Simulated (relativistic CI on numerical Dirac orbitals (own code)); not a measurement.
Electric-dipole transitions in Sg58+

Method of calculation: Dirac-Coulomb-Breit CI, separate exchange-only KLI orbitals for each configuration, model QED (radiative potential, 1s self-energy scaled to tabulated hydrogen-like ionisation energies), unscaled Slater integrals (own radial code, finite nucleus).

Configurations in the expansion (outside the closed core [Ar] 3d10): 4s²4p⁶4d¹⁰4f², 4s²4p⁶4d⁹4f³, 4s²4p⁵4d¹⁰4f³, 4s²4p⁶4d¹⁰4f5s, 4s²4p⁶4d¹⁰4f5p, 4s²4p⁶4d¹⁰5s², 4s4p⁶4d¹⁰4f³, 4s²4p⁶4d⁹4f²5s, 4s²4p⁶4d¹⁰5s5p, 4s²4p⁶4d¹⁰4f5d, 4s²4p⁶4d⁹4f5s², 4s²4p⁶4d⁹4f²5p, 4s²4p⁶4d¹⁰5s5d, 4s²4p⁶4d¹⁰5p², 4s²4p⁶4d¹⁰4f5f, 4p⁶4d¹⁰4f⁴. Levels of other configurations are missing.

```tsv
λ vac (Å)	Lower	Upper	A (s⁻¹)	log gf	S velocity/length
27.833	4s²4p⁶4d¹⁰4f² ³H4 [1]	4s²4p⁶4d⁹4f³ ³G°3 [141]	6.43e+11	-0.28	0.70
28.132	4s²4p⁶4d¹⁰4f² ³H4 [1]	4s²4p⁶4d⁹4f³ ³G°5 [127]	7.50e+11	-0.01	0.80
28.164	4s²4p⁶4d¹⁰4f² ³H4 [1]	4s²4p⁶4d⁹4f³ ³I°5 [125]	2.32e+12	0.48	0.80
28.218	4s²4p⁶4d¹⁰4f² ³F2 [2]	4s²4p⁶4d⁹4f³ ³G°3 [141]	1.46e+12	0.09	0.78
28.273	4s²4p⁶4d¹⁰4f² ³P0 [3]	4s²4p⁶4d⁹4f³ ³D°1 [175]	1.55e+12	-0.25	0.75
28.275	4s²4p⁶4d¹⁰4f² ³H5 [4]	4s²4p⁶4d⁹4f³ ³I°6 [198]	4.60e+11	-0.14	0.83
28.423	4s²4p⁶4d¹⁰4f² ³H5 [4]	4s²4p⁶4d⁹4f³ ³H°5 [190]	1.01e+12	0.13	0.73
28.430	4s²4p⁶4d¹⁰4f² ³F2 [2]	4s²4p⁶4d⁹4f³ ³F°2 [132]	1.54e+12	-0.03	0.73
28.449	4s²4p⁶4d¹⁰4f² ¹G4 [5]	4s²4p⁶4d⁹4f³ ³G°4 [199]	8.57e+11	-0.03	0.75
28.483	4s²4p⁶4d¹⁰4f² ³F3 [6]	4s²4p⁶4d⁹4f³ ³G°4 [199]	7.81e+11	-0.07	0.78
28.539	4s²4p⁶4d¹⁰4f² ³H5 [4]	4s²4p⁶4d⁹4f³ ³F°4 [187]	7.63e+11	-0.08	0.68
28.620	4s²4p⁶4d¹⁰4f² ¹G4 [5]	4s²4p⁶4d⁹4f³ ³H°5 [190]	9.53e+11	0.11	0.78
28.694	4s²4p⁶4d¹⁰4f² ³F3 [6]	4s²4p⁶4d⁹4f³ ³D°3 [189]	8.03e+11	-0.16	0.72
28.865	4s²4p⁶4d¹⁰4f² ³H4 [1]	4s²4p⁶4d⁹4f³ ³G°3 [98]	9.07e+11	-0.10	0.67
28.876	4s²4p⁶4d¹⁰4f² ¹I6 [7]	4s²4p⁶4d⁹4f³ ³I°7 [200]	6.51e+11	0.09	0.80
28.896	4s²4p⁶4d¹⁰4f² ³H5 [4]	4s²4p⁶4d⁹4f³ ¹I°6 [178]	5.04e+11	-0.09	0.79
28.924	4s²4p⁶4d¹⁰4f² ³H4 [1]	4s²4p⁶4d⁹4f³ ³H°4 [96]	1.47e+12	0.22	0.72
28.981	4s²4p⁶4d¹⁰4f² ¹I6 [7]	4s²4p⁶4d⁹4f³ ³I°6 [198]	1.30e+12	0.33	0.72
29.064	4s²4p⁶4d¹⁰4f² ¹I6 [7]	4s²4p⁶4d⁹4f³ ³I°7 [193]	8.80e+11	0.22	0.80
29.166	4s²4p⁶4d¹⁰4f² ³H5 [4]	4s²4p⁶4d⁹4f³ ³I°6 [169]	4.84e+11	-0.10	0.79
```

Terms are leading LS components. Brackets give the number of a level in order of energy, since labels repeat. The list gives strong lines, with weight on those to low levels, among the lowest 200 of 1766 levels, so that lines to higher ones, which can be the strongest, are missing. Levels whose partners in the same complex of configurations lie outside the list can be far off, and so can their lines. Rates are taken at the computed energies, electric ones in the length gauge. A velocity-to-length ratio far from 1 marks an uncertain rate.

At this charge energies of transitions that change n are usually good to better than 1 %, and those within a shell (Δn = 0) to a few per cent.

LS names give the leading component of a level, which can be under half, so a name can repeat, a term be missing and a line seem to break the LS rules.

Cost: the run behind this took 1.6 s of wall time on one thread (processor not recorded).
